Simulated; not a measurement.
Trial structure: C3H10Ga2 (intended: SMILES C[C@H]([GaH2])[CH2][GaH2]), H8 moved onto C4.

```xyz
15

C     -0.5199     1.4923     0.2566
C     -0.8107     0.1428    -0.3678
Ga    -1.1857    -1.2413     0.9395
C      0.4387    -0.2141    -1.1845
Ga     1.9314    -0.2686     0.1217
H     -1.1537     2.2477    -0.2920
H     -0.8828     1.5585     1.3057
H      0.8767     0.5041    -0.4450
H     -1.6414     0.1915    -1.1020
H     -2.7559    -1.8058     1.0565
H     -0.6037    -1.0838     2.3628
H      0.3304    -1.1940    -1.6928
H      0.6758     0.5856    -1.9168
H      2.1184    -1.5525     0.9897
H      3.1823     0.6376    -0.0316
```
Charge 0, spin multiplicity 1.

**Question.** Does this structure survive relaxation with PBE0/def2-TZVP, restricted, and what comes out?

**Answer.** After 62 energy evaluations the energy has fallen by 157.0 kcal/mol and it rearranges. Against the start: No longer counted as bonds: C4–H8 (1.12 → 2.84 Å), Ga5–H8 (1.42 → 4.11 Å). Newly counted as bonds: C1–H8 (1.85 → 1.09 Å), Ga3–Ga5 (3.37 → 2.54 Å), Ga3–H14 (3.32 → 1.78 Å), Ga5–H10 (5.02 → 1.78 Å). The end point (C1): minimum.

Final geometry:
```xyz
15

C     -0.9186     1.7804     0.0798
C     -0.7116     0.3003    -0.2070
Ga    -0.3172    -0.8770     1.3694
C      0.4596     0.0151    -1.1687
Ga     1.4460    -1.5056    -0.3474
H     -1.1027     2.3402    -0.8446
H     -1.7690     1.9549     0.7450
H     -0.0366     2.2238     0.5523
H     -1.6296    -0.1080    -0.6439
H      0.0191    -2.3102     0.3492
H     -0.7961    -1.2750     2.8000
H      0.1303    -0.1777    -2.1926
H      1.1383     0.8729    -1.2077
H      1.4576    -0.7386     1.2717
H      2.6304    -2.4954    -0.5556
```

On the way the run lingered on a plateau 10.0 kcal/mol above its end. Bonds are judged by distance (1.2 times the sum of covalent radii, 1.32 for bridging hydrogen, 1.5 where pieces are held stiffly; atoms across a flat four-ring of two O, N, S or halogen bridges, and doubly bridged s-block atoms, are not joined).
